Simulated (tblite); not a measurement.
Compound: C₅H₃FNO (doublet state).
Z-matrix (Å and degrees, GFN2-xTB geometry), rows numbered from 1:
```
N 
C   1  1.2279
C   2  1.4507  1  128.53
C   3  1.3719  2  131.32  1    -0.10
C   4  1.4131  3  106.57  2  -180.00
C   5  1.3609  4  104.64  3     0.01
F   6  1.3217  5  130.49  4   179.98
O   6  1.3298  5  112.91  4    -0.00
H   2  1.1030  1  120.15  3   179.98
H   4  1.0702  3  125.94  2     0.03
H   5  1.0691  4  128.07  3  -179.99
```

Computed values, GFN2-xTB/tblite, gas phase, harmonic and unscaled. Against measured fundamentals such values can be off by several per cent, at times by over 20. One conformer, not necessarily the lowest. Open shells enter through the occupations alone, without spin polarisation, and single modes of such species can be off by tens of per cent.

Harmonic wavenumbers (cm⁻¹): 111.5, 175.3, 229.0, 309.8, 354.2, 479.2, 583.1, 609.7, 627.3, 690.5, 804.3, 813.8, 841.8, 960.6, 999.9, 1032.9, 1099.3, 1154.0, 1241.2, 1268.4, 1369.2, 1496.9, 1600.4, 1764.8, 2762.8, 3196.9, 3208.3.

A = 6723, B = 1352, C = 1126 MHz; mass 112.020 u (most abundant isotopes); point group Cs, symmetry number 1; spin multiplicity 2.

What is the zero-point energy?

½Σν̃ = 14893 cm⁻¹ = 178.15 kJ/mol.

Give the ideal-gas entropy at 400 K and 1 bar in the rigid-rotor, harmonic-oscillator model (classical rotation).

Translation 173.81, rotation 120.16, vibration 82.42, spin (R ln 2) 5.76: S = 382.2 J/(mol K).

And Cp and H(400 K) − H(0)?

Cp = 135.69 J/(mol K), of which vibrations give 102.43 (their classical limit is 27 R = 224.5); H(400 K) − H(0) = 32.52 kJ/mol without the zero-point energy, 19.22 from vibrations.

What must be added to the electronic energy to get the Gibbs energy at 400 K and 1 bar?

ZPE + [H(400 K) − H(0)] − T·S = 178.15 + 32.52 − 152.86 = 57.81 kJ/mol.

Blend soft modes into free rotors: weight 1/[1 + (100 cm⁻¹/ν̃)⁴] for the oscillator and the rest for a rotor with moment μB/(μ + B), μ = h/(8π²ν), B = 10⁻⁴⁴ kg m². What vibrational entropy results?

81.01 J/(mol K) in place of 82.42, which changes −T·S at 400 K by +0.56 kJ/mol.

Hindered rotation and anharmonicity are outside this model. Other conformers, if any are populated, would add a mixing term that is left out.

Run time: the GFN2-xTB harmonic vibrations run behind this (11 atoms in its input) took 0.95 s of wall time on one thread of Intel Xeon at 2.5 GHz. The host was shared, so the time is rough.
